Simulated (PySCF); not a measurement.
Isomers of C4H11ClSi2. The calculation used PBE0-D3(BJ)/def2-SVP geometry optimisation, gas phase in PySCF 2.14.0. One conformer each; no zero-point energy, no entropy. No frequencies were run at this level. Point groups hold within 0.08 Å.

Question: Order them by energy at this level, lowest first, and give relative energies in kcal/mol.
A. `[CH3:1][Si@H:2]1[CH2:3][Si@@H:4]([CH2:5][Cl:6])[CH2:7]1` with C3–Si4–C5–Cl6 -64°, C1–Si2–C3–Si4 103°, Si2–C3–Si4–C5 -101°, C3–Si4–C7–Si2 -13°, C1–Si2–C7–Si4 -103°
B. `[CH3:1][Si:2]1([CH2:3][Cl:4])[CH2:5][SiH2:6][CH2:7]1` with C1–Si2–C3–Cl4 179°
C. `[CH2:1]=[CH:2][CH2:3][SiH2:4][SiH2:5][CH2:6][Cl:7]` with C1–C2–C3–Si4 115°, C2–C3–Si4–Si5 -55°, C3–Si4–Si5–C6 58°, Si4–Si5–C6–Cl7 48°

Answer: B (0.0), A (1.5), C (33.9).

As drawn, the lowest has a four-membered ring, which the highest lacks; the highest has an Si–Si bond and a C=C bond outside aromatic rings, which the lowest lacks. Neighbours under 2.5 kcal/mol apart (C[Si]1(CCl)C[SiH2]C1 and C[Si@H]1C[Si@@H](CCl)C1) can change places with a better method, another conformer or zero-point energy.

```csv
SMILES,E (Eh),E rel (kcal/mol),dipole (D),point group,"A, B, C (MHz)"
C[Si]1(CCl)C[SiH2]C1,-1197.24813,0.0,2.47,–,"1649, 1290, 887.9"
C[Si@H]1C[Si@@H](CCl)C1,-1197.24572,1.5,1.88,C1,"2540, 811.0, 745.9"
C=CC[SiH2][SiH2]CCl,-1197.19409,33.9,1.42,C1,"1492, 1069, 821.0"
```

Question: How do the relative energies change in single points at wB97X-D/def2-SVPD (no added dispersion term) on the same geometries?

Answer: 
```json
{"SMILES": "C[Si]1(CCl)C[SiH2]C1", "PBE0-D3(BJ)/def2-SVP (kcal/mol)": "0.0", "wB97X-D/def2-SVPD (kcal/mol)": "0.0", "shift": "0.0"}
{"SMILES": "C[Si@H]1C[Si@@H](CCl)C1", "PBE0-D3(BJ)/def2-SVP (kcal/mol)": "1.5", "wB97X-D/def2-SVPD (kcal/mol)": "1.2", "shift": "-0.3"}
{"SMILES": "C=CC[SiH2][SiH2]CCl", "PBE0-D3(BJ)/def2-SVP (kcal/mol)": "33.9", "wB97X-D/def2-SVPD (kcal/mol)": "34.1", "shift": "+0.2"}
```

Each column counts from its own lowest isomer. The order is unchanged; the largest shift is 0.3 kcal/mol.

Wall-clock times with 18 atoms in the input: TDDFT wB97X-D/def2-SVPD (3 runs), 50 s to 1.8 min each; PBE0-D3(BJ)/def2-SVP geometry optimisation (3 runs), 79 s to 4.5 min each. They ran on one thread of Intel Xeon Platinum 8559C (where recorded). This isn't a like-for-like benchmark. Some hosts were shared with other jobs, which can slow a run.
